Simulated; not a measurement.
BeMeEt (C3H8Be), relaxed as a singlet with RKS PBE-D4/def2-SVP, starting from the GFN2-xTB geometry. Force threshold 0.02 eV/Å.

Start:

Cartesian coordinates in Å:
```
Be 0.029 0.282 -0.750
C 0.682 1.568 -1.698
H 1.771 1.609 -1.709
H 0.375 2.563 -1.372
H 0.401 1.529 -2.751
C -0.623 -1.000 0.222
C -0.225 -0.894 1.707
H -0.319 -2.001 -0.106
H -1.717 -1.052 0.200
H -0.656 -1.712 2.287
H 0.856 -0.934 1.828
H -0.574 0.041 2.141
```

(1) Estimate the energy that the relaxation releases and the steps that it takes.

(2) Does the start keep its bonding and symmetry?

(3) Predict the relaxed structure.

Answers

(1) 0.14 eV, in 5 steps; 4.1 s on 4 threads of Arm Neoverse V2 on a shared host. No frequencies were taken in this run, so the end may be a saddle point.

(2) By distances, no bond broke or formed. The bond that changes most is Be1–C6, from 1.74 to 1.69 Å (atoms count from 1). Point group Cs at the start, Cs at the end, both within 0.05 Å.

(3) 
```xyz
12

Be    0.0395    0.3008   -0.7400
C     0.6593    1.5350   -1.6999
H     1.7723    1.5510   -1.7010
H     0.3317    2.5419   -1.3565
H     0.3462    1.4500   -2.7647
C    -0.5827   -0.9384    0.2262
C    -0.2270   -0.9032    1.7281
H    -0.2605   -1.9160   -0.2080
H    -1.6936   -0.9491    0.1087
H    -0.6734   -1.7495    2.2940
H     0.8698   -0.9512    1.8961
H    -0.5816    0.0289    2.2169
```
Bond lengths: 2 × Be–C 1.68 to 1.69 Å; 1 × C–C 1.54 Å; 8 × C–H 1.11 to 1.12 Å.
